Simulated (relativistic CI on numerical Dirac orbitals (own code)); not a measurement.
# Energy levels of Np⁸⁷⁺

These numbers are calculated, not measured: Dirac-Coulomb-Breit CI, separate exchange-only KLI orbitals for each configuration, model QED (radiative potential, 1s self-energy scaled to tabulated hydrogen-like ionisation energies), unscaled Slater integrals (own radial code, finite nucleus).

Configurations in the expansion (outside the closed core 1s2): 2s²2p², 2s2p³, 2p⁴, 2s²2p3s, 2s²2p3p, 2p³3s, 2s²2p3d, 2p³3p, 2p³3d, 2s2p²3s, 2s2p²3p, 2s2p²3d, 2s²2p4s, 2s²2p4p, 2s²2p4d, 2s²2p4f. Levels of other configurations are missing.

| No. | Configuration | Term | J | E (eV) | % | Next component (%) |
| --- | --- | --- | --- | --- | --- | --- |
| 41 | 2s²2p3s | ³P° | 2 | 22517.8 | 99 | 1 2p³3s ³P° |
| 42 | 2s²2p3s | ¹P° | 1 | 22530.6 | 66 | 33 ³P° |
| 43 | 2s²2p3p | ³P | 1 | 22675.7 | 49 | 28 ³S |
| 44 | 2s²2p3p | ³D | 2 | 22676.1 | 48 | 33 ¹D |
| 45 | 2s2p²(3P)<4P>3s | ⁵P | 2 | 22821.1 | 83 | 8 ³P |
| 46 | 2s2p²(3P)<4P>3s | ³P | 1 | 22862.7 | 63 | 21 ⁵P |
| 47 | 2s2p²(1D)<2D>3s | ³D | 3 | 22863.0 | 65 | 35 ⁵P |
| 48 | 2s2p²(3P)<4P>3s | ³P | 2 | 22902.8 | 37 | 37 ³D |
| 49 | 2s2p²(3P)<4P>3p | ⁵P° | 1 | 22956.4 | 39 | 30 ⁵D° |
| 50 | 2s2p²(3P)<4P>3p | ⁵D° | 2 | 22967.8 | 44 | 27 ³D° |
| 51 | 2s2p²(1D)<2D>3s | ³D | 1 | 22983.4 | 49 | 44 ¹P |
| 52 | 2s2p²(3P)<2P>3s | ³P | 0 | 22984.1 | 100 |  |
| 53 | 2s2p²(3P)<2P>3s | ³P | 1 | 22997.4 | 75 | 14 ⁵P |
| 54 | 2s2p²(1D)<2D>3s | ¹D | 2 | 22998.2 | 40 | 37 ³P |
| 55 | 2s2p²(3P)<4P>3p | ³D° | 3 | 22998.5 | 32 | 29 ³F° |
| 56 | 2s2p²(1D)<2D>3p | ³P° | 2 | 23066.5 | 44 | 15 ³D° |
| 57 | 2s2p²(3P)<2P>3p | ³P° | 0 | 23107.0 | 50 | 27 ⁵D° |
| 58 | 2s2p²(3P)<2P>3p | ³D° | 1 | 23107.0 | 58 | 15 ³P° |
| 59 | 2s2p²(1D)<2D>3p | ³F° | 2 | 23108.5 | 44 | 24 ³D° |
| 60 | 2s2p²(3P)<2P>3p | ¹P° | 1 | 23187.4 | 29 | 27 ³D° |
| 61 | 2p³(2P°)3s | ³P° | 2 | 23427.4 | 49 | 23 ⁵S° |
| 62 | 2p³(2P°)3s | ¹P° | 1 | 23441.2 | 32 | 27 ³D° |
| 63 | 2p³(2P°)3p | ³D | 2 | 23553.4 | 25 | 21 ¹D |
| 64 | 2p³(2P°)3p | ³P | 1 | 23553.7 | 32 | 19 ⁵P |
| 65 | 2s²2p3p | ³D | 3 | 23903.2 | 99 | 1 2p³3p ³D |
| 66 | 2s²2p3p | ¹P | 1 | 23904.6 | 55 | 37 ³S |
| 67 | 2s²2p3p | ³P | 2 | 23946.6 | 65 | 34 ¹D |
| 68 | 2s²2p3p | ¹S | 0 | 23985.0 | 66 | 33 ³P |
| 69 | 2s²2p3d | ³D° | 2 | 24020.6 | 51 | 22 ¹D° |
| 70 | 2s²2p3d | ³F° | 3 | 24030.3 | 53 | 37 ¹F° |
| 71 | 2s²2p3d | ³P° | 1 | 24036.9 | 54 | 39 ³D° |
| 72 | 2s²2p3d | ³P° | 0 | 24046.3 | 99 | 1 2p³3d ³P° |
| 73 | 2s2p²(3P)<4P>3p | ⁵D° | 3 | 24209.2 | 50 | 32 ⁵P° |
| 74 | 2s2p²3p | ³P° | 1 | 24224.1 | 28 | 26 ⁵P° |
| 75 | 2s2p²(3P)<4P>3p | ³D° | 2 | 24244.6 | 46 | 16 ⁵P° |
| 76 | 2s2p²(1D)<2D>3p | ³F° | 4 | 24247.7 | 62 | 33 ⁵D° |
| 77 | 2s2p²(3P)<4P>3p | ³P° | 0 | 24266.5 | 78 | 14 ⁵D° |
| 78 | 2s2p²(1D)<2D>3p | ³P° | 2 | 24273.2 | 50 | 19 ¹D° |
| 79 | 2s2p²(1D)<2D>3p | ³D° | 3 | 24288.8 | 55 | 24 ¹F° |
| 80 | 2s2p²(1D)<2D>3p | ¹P° | 1 | 24294.1 | 43 | 21 ³D° |
| 81 | 2s²2p3d | ³F° | 4 | 24306.9 | 94 | 3 2s2p²3p ³F° |
| 82 | 2s2p²(3P)<4P>3d | ⁵F | 2 | 24317.8 | 43 | 18 ³P |
| 83 | 2s²2p3d | ¹D° | 2 | 24320.4 | 43 | 41 ³P° |
| 84 | 2s2p²(3P)<4P>3d | ⁵D | 1 | 24324.0 | 46 | 22 ⁵F |
| 85 | 2s2p²(3P)<4P>3d | ⁵F | 3 | 24328.9 | 45 | 28 ³F |
| 86 | 2s2p²(3P)<4P>3d | ⁵D | 0 | 24329.4 | 81 | 17 ³P |
| 87 | 2s²2p3d | ³D° | 3 | 24339.6 | 61 | 28 ¹F° |
| 88 | 2s²2p3d | ¹P° | 1 | 24357.9 | 56 | 26 ³P° |
| 89 | 2s2p²(1D)<2D>3d | ³G | 4 | 24363.8 | 34 | 27 ³F |
| 90 | 2s2p²(3P)<2P>3p | ³D° | 2 | 24371.1 | 37 | 31 ³P° |
| 91 | 2s2p²(3P)<4P>3d | ³D | 3 | 24373.4 | 34 | 28 ³F |
| 92 | 2s2p²(3P)<2P>3p | ³D° | 3 | 24374.2 | 45 | 31 ³F° |
| 93 | 2s2p²(1D)<2D>3d | ³D | 2 | 24383.2 | 35 | 22 ³P |
| 94 | 2s2p²(1D)<2D>3p | ³P° | 0 | 24388.7 | 73 | 19 ¹S° |
| 95 | 2s2p²(1D)<2D>3d | ³P | 1 | 24396.8 | 34 | 28 ⁵P |
| 96 | 2s2p²(3P)<2P>3p | ¹D° | 2 | 24397.6 | 43 | 29 ³D° |
| 97 | 2s2p²(3P)<2P>3p | ³S° | 1 | 24400.5 | 33 | 30 ³P° |
| 98 | 2s2p²(1D)<2D>3p | ³P° | 1 | 24403.8 | 42 | 24 ¹P° |
| 99 | 2s2p²(3P)<2P>3d | ³F | 2 | 24465.8 | 68 | 8 ³P |
| 100 | 2s²2p4s | ³P° | 0 | 24467.0 | 93 | 6 2s2p²3p ³P° |
| 101 | 2s2p²(1D)<2D>3d | ³G | 3 | 24468.2 | 48 | 25 ¹F |
| 102 | 2s²2p4s | ³P° | 1 | 24468.9 | 60 | 30 ¹P° |
| 103 | 2s2p²(3P)<2P>3d | ³D | 1 | 24474.1 | 40 | 19 ¹P |
| 104 | 2s2p²(1D)<2D>3d | ³D | 1 | 24493.3 | 32 | 23 ³P |
| 105 | 2s2p²(1D)<2D>3d | ³F | 2 | 24497.3 | 31 | 28 ¹D |
| 106 | 2s2p²(1D)<2D>3d | ³P | 0 | 24503.8 | 66 | 18 ¹S |
| 107 | 2s²2p4p | ³D | 1 | 24521.6 | 57 | 17 ¹P |
| 108 | 2s²2p4p | ³P | 0 | 24546.9 | 56 | 28 ¹S |
| 109 | 2s2p²(3P)<4P>3d | ⁵D | 4 | 24602.0 | 44 | 37 ⁵F |
| 110 | 2s2p²(3P)<4P>3d | ³P | 2 | 24636.4 | 28 | 22 ³F |

Energies count from the lowest computed level; ° marks odd parity. Percentages are summed over parent terms; the parents shown are those of the largest component, closed shells are left out there, and <> holds an intermediate term.

The mean weight of the leading LS term, summed over parents, in these 70 levels is 53 %, and that of the leading jj configuration (from the same eigenvectors) 97 %, so the LS labels are nominal.

At this charge energies of transitions that change n are usually good to better than 1 %, and those within a shell (Δn = 0) to a few per cent.

LS names give the leading component of a level, which can be under half, so a name can repeat, a term be missing and a line seem to break the LS rules.

Time and hardware: the run behind this took 0.62 s of wall time on one thread (processor not recorded).
